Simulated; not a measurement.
Reactions of AlH₇N₂OSi (`[NH2][Al]([NH2])[O][SiH3]`).

Gas-phase electronic energies from the program, PBE0-D4/def2-TZVP geometries. CBS: MP2 limit from def2 TZ/QZ plus the TZ coupled-cluster correction, frozen cores. This one scheme is used for every species, atoms too. Functionals use def2-TZVPP. B3LYP here is the variant with VWN-RPA as its local correlation; programs differ in this. Open shells (•) are unrestricted, without spin–orbit coupling. Spin–orbit coupling would lower the free atoms: a little for Al, O, Si. Each species was taken in one conformer, which may not be the lowest.

| reaction | PBE0-D4 (kJ/mol) | CCSD/CBS(def2) (kJ/mol) | B3LYP-D4 (kJ/mol) | ωB97M-V (kJ/mol) |
| --- | --- | --- | --- | --- |
| `[NH2][Al]([NH2])[O][SiH3]` + `OB(O)F` → `OB(F)O[SiH3]` + `[NH2][Al]([NH2])[OH]` | 27 | 25 | 27 | 26 |
| `[NH2][Al]([NH2])[O][SiH3]` + `O[CH2][AlH][Cl]` → `[SiH3]O[CH2][AlH][Cl]` + `[NH2][Al]([NH2])[OH]` | 16 | 20 | 21 | 17 |
| `[NH2][Al]([NH2])[O][SiH3]` → `[NH2][Al]([NH2])[OH]` + `[SiH2]` | 353 | 348 | 347 | 344 |
| `[NH2][Al]([NH2])[O][SiH3]` + H₂ → `[NH2][AlH][NH2]` + `O[SiH3]` | 132 | 140 | 142 | 136 |
| `[NH2][Al]([NH2])[O][SiH3]` + H₂S → `[NH2][Al]([SH])[O][SiH3]` + NH₃ | -34 | -26 | -25 | -27 |
| `[NH2][Al]([NH2])[O][SiH3]` → Al• + 7 H• + 2 N• + O• + Si• | 4173 | 4200 | 4242 | 4251 |
| `[NH2][Al]([NH2])[O][SiH3]` + H–F → `[NH2][Al]([F])[O][SiH3]` + NH₃ | -96 | -100 | -101 | -101 |
| `[NH2][Al]([NH2])[O][SiH3]` + H₂O → `[NH2][Al]([NH2])[OH]` + `O[SiH3]` | 30 | 32 | 31 | 28 |
| `[NH2][Al]([NH2])[O][SiH3]` + `N[SiH2][SiH2]Cl` → `[SiH3]N[SiH2][SiH2]Cl` + `[NH2][Al]([NH2])[OH]` | 56 | 62 | 62 | 59 |
| `[NH2][Al]([NH2])[O][SiH3]` + `OC(S)S` → `OC(S)S[SiH3]` + `[NH2][Al]([NH2])[OH]` | 46 | 58 | 58 | 55 |

Give the CCSD(T)/CBS values in the same order. (An estimate is asked.)

The program gave: 25, 16, 349, 141, -28, 4254, -99, 31, 59, 54 kJ/mol.

Largest T1 diagnostic: 0.018, for Al•.

Wall times of runs on species here (2 to 13 atoms): PBE0-D4/def2-TZVPP single point (20 runs), 0.05 to 10 s each; B97M-V/def2-TZVPP single point (18 runs), 0.15 to 19 s each; PBE0-D4/def2-TZVP relaxation (20 runs), 0.15 s to 1.7 min each; PBE0-D4/def2-TZVP vibrational analysis (18 runs), 0.15 s to 4.2 min each. They ran on 2 to 4 threads of various AMD EPYC, Arm Neoverse and Intel Xeon processors (where recorded). Some hosts were shared, and the program was a development build.
